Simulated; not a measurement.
The numbers below are computed, except where a source is named.
At51+, configuration [Ar] 3d10 4s2 4p4. Level of theory: scalar-relativistic Kohn-Sham, SCAN, spin-polarised, spherical densities, finite nucleus; open shells are filled with parallel spins first (spin-orbit coupling, left out, can overturn this in heavy ions); meta-GGA in the generalised Kohn-Sham scheme; Fermi nuclear charge, rms radius 5.5391 fm (a radial shooting solver on a logarithmic mesh with Libxc functionals).

Normalised radial functions P(r) = r R(r), r in bohr:

r         3p down  3d down  4s down
0.001731   0.0384   0.0003   0.3744
0.002183   0.0558   0.0006   0.4279
0.002775   0.0821   0.0011   0.4841
0.003528   0.1203   0.0021   0.5367
0.004485   0.1753   0.0040   0.5790
0.005656   0.2503   0.0074   0.6007
0.00719    0.3577   0.0138   0.5904
0.00914    0.5032   0.0258   0.5311
0.01153    0.6855   0.0467   0.4114
0.01465    0.9166   0.0851   0.2109
0.01863    1.1780   0.1522  -0.0673
0.02368    1.4318   0.2652  -0.3970
0.02986    1.6041   0.4399  -0.7041
0.03796    1.6047   0.7127  -0.9039
0.04826    1.3034   1.0958  -0.8516
0.06086    0.6434   1.5612  -0.4691
0.07737   -0.3918   2.0822   0.2345
0.09836   -1.5575   2.5125   0.9854
0.125     -2.4601   2.6822   1.3251
0.1577    -2.7174   2.4737   0.8816
0.2005    -2.2622   1.8908  -0.3203
0.2548    -1.3949   1.1442  -1.6117
0.3214    -0.6314   0.5341  -2.1258
0.4086    -0.1854   0.1693  -1.6734
0.5194    -0.0331   0.0341  -0.8138
0.6603    -0.0031   0.0038  -0.2321
0.8327    -0.0001   0.0002  -0.0378
1.059     0.0000   0.0000  -0.0027

3p down: eigenvalue -6133.9 eV, 1 radial node at r = 0.0712 bohr, <r> = 0.165 bohr, 90 % of the charge inside 0.246 bohr. 3d down: eigenvalue -5429.9 eV, 0 radial nodes, <r> = 0.149 bohr, 90 % of the charge inside 0.229 bohr. 4s down: eigenvalue -3278.8 eV, 3 radial nodes at r = 0.0177, 0.0720, 0.190 bohr, <r> = 0.326 bohr, 90 % of the charge inside 0.461 bohr.

The run behind this took 0.21 s on one thread (processor not recorded).
